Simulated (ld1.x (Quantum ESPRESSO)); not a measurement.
## Building the ultrasoft potential for molybdenum (Mo) (LDA (PZ), fully relativistic).

Mo (Z = 42), ultrasoft, made with ld1.x (Quantum ESPRESSO) 7.5 (LDA (PZ), fully relativistic). Core [Ar] 3d10 4s2, reference 4p6 4d5 5s1 5p0. Waves: 5s (bound): rcut 2.60, rcutus 2.75 bohr; 5s channel at 1.8 Ry: rcut 2.60, rcutus 2.75 bohr; 4p (bound): rcut 1.75, rcutus 1.90 bohr; 5p (bound, empty): rcut 1.75, rcutus 1.90 bohr; 4d (bound): rcut 1.40, rcutus 1.70 bohr; 4d channel at 4.25 Ry: rcut 1.40, rcutus 1.70 bohr; 4f channel at 0.3 Ry: rcut 1.65, rcutus 2.25 bohr. Local part: all-electron potential smoothed inside 2.25 bohr (lloc = -1). Core correction: none. Augmentation charge: PSQ, inside the norm-conserving radii.

Open shells are filled in proportion to 2j + 1 (rel_dist='average').

(1) Estimate the cutoffs (Ry, on a coarse ladder) from which the occupation-weighted sum of valence levels, in a spherical-Bessel basis at the reference potential, stays within 10 and 1 mRy of its value at 400 Ry.

(2) Does the potential have ghost states?

(3) Is the overlap operator S = 1 + Σ q|β⟩⟨β| positive definite (Bessel basis up to 400 Ry)?

(4) Which valence shell sets the plane-wave cutoff?

Results:

(1) 35 Ry and 55 Ry.

(2) No extra level below or beside the all-electron valence levels (s, p1/2, p3/2, d3/2, d5/2, f5/2, f7/2 tested).

(3) Yes: its lowest eigenvalue is 0.13 (p1/2 channel).

(4) 4d: its level needs 35 Ry to come within 1 mRy, against 25 Ry for 4p.

Its largest configuration-test error is -104 meV (4p6 4d2 5s0 5p0). Test run stopped at test 6 of 7 (negative rho).

Run time: the run behind this took 2.2 s on one thread (processor not recorded).
